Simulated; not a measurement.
Species: Hs2+. Configuration: [Rn] 5f13.5 6d5 7s1.5 (fractional occupations, a model configuration).

All-electron calculation, Dirac Kohn-Sham, PBEsol, spin-unpolarised, spherical densities, finite nucleus; open shells are shared between the two j in proportion to 2j + 1; Fermi nuclear charge, rms radius 5.97 fm (estimated from 0.836 A^(1/3) + 0.57 fm). Program: a radial shooting solver on a logarithmic mesh with Libxc functionals.

Energy parts (eV):
part                       energy
total                 -1165999.74
kinetic                1600576.26
electron-nucleus      -3167905.32
Hartree                 418799.30
exchange-correlation    -17469.97

Orbitals (lengths in bohr, moments of r in powers of bohr; r(90%) holds 90 % of the orbital's charge):
1s1/2: occ. 2; eigenvalue (eV) -173444.5; r(90%) 0.0199; small-component weight 1.87e-01
2s1/2: occ. 2; eigenvalue (eV) -34636.61; r(90%) 0.0695; small-component weight 4.58e-02
2p1/2: occ. 2; eigenvalue (eV) -33690.77; r(90%) 0.0590; small-component weight 4.64e-02
2p3/2: occ. 4; eigenvalue (eV) -24863.53; r(90%) 0.0759; small-component weight 3.59e-02
3s1/2: occ. 2; eigenvalue (eV) -9195.119; r(90%) 0.169; small-component weight 1.61e-02
3p1/2: occ. 2; eigenvalue (eV) -8737.345; r(90%) 0.161; small-component weight 1.61e-02
3p3/2: occ. 4; eigenvalue (eV) -6621.358; r(90%) 0.193; small-component weight 1.30e-02
3d3/2: occ. 4; eigenvalue (eV) -5901.842; r(90%) 0.171; small-component weight 1.29e-02
3d5/2: occ. 6; eigenvalue (eV) -5523.648; r(90%) 0.179; small-component weight 1.22e-02
4s1/2: occ. 2; eigenvalue (eV) -2582.106; r(90%) 0.351; small-component weight 6.19e-03
4p1/2: occ. 2; eigenvalue (eV) -2361.123; r(90%) 0.349; small-component weight 6.11e-03
4p3/2: occ. 4; eigenvalue (eV) -1767.259; r(90%) 0.407; small-component weight 4.91e-03
4d3/2: occ. 4; eigenvalue (eV) -1421.487; r(90%) 0.405; small-component weight 4.69e-03
4d5/2: occ. 6; eigenvalue (eV) -1321.892; r(90%) 0.421; small-component weight 4.43e-03
4f5/2: occ. 6; eigenvalue (eV) -866.9483; r(90%) 0.405; small-component weight 4.08e-03
4f7/2: occ. 8; eigenvalue (eV) -838.1077; r(90%) 0.412; small-component weight 3.97e-03
5s1/2: occ. 2; eigenvalue (eV) -657.7380; r(90%) 0.687; small-component weight 2.28e-03
5p1/2: occ. 2; eigenvalue (eV) -561.2095; r(90%) 0.706; small-component weight 2.18e-03
5p3/2: occ. 4; eigenvalue (eV) -396.1160; r(90%) 0.825; small-component weight 1.70e-03
5d3/2: occ. 4; eigenvalue (eV) -255.1275; r(90%) 0.898; small-component weight 1.46e-03
5d5/2: occ. 6; eigenvalue (eV) -231.2498; r(90%) 0.936; small-component weight 1.36e-03
5f5/2: occ. 5.78571; eigenvalue (eV) -68.3698; r(90%) 1.20; small-component weight 9.24e-04
5f7/2: occ. 7.71429; eigenvalue (eV) -63.8027; r(90%) 1.23; small-component weight 8.85e-04
6s1/2: occ. 2; eigenvalue (eV) -126.4678; r(90%) 1.44; small-component weight 6.33e-04
6p1/2: occ. 2; eigenvalue (eV) -93.6939; r(90%) 1.57; small-component weight 5.42e-04
6p3/2: occ. 4; eigenvalue (eV) -62.2715; r(90%) 1.92; small-component weight 3.69e-04
6d3/2: occ. 2; eigenvalue (eV) -25.9290; r(90%) 2.66; small-component weight 2.03e-04
6d5/2: occ. 3; eigenvalue (eV) -23.4937; r(90%) 2.83; small-component weight 1.78e-04
7s1/2: occ. 1.5; eigenvalue (eV) -24.5823; r(90%) 3.50; small-component weight 1.11e-04

The highest occupied level is 6d5/2 at -23.494 eV. Summed over all electrons, <r^2> = 63.12 bohr^2, which gives a Langevin (diamagnetic) susceptibility term of -50 x 10^-6 cm^3/mol.

The calculation behind this took 0.19 s of wall time on one thread of Arm Neoverse V2. The host was shared with other jobs, which can slow a run.
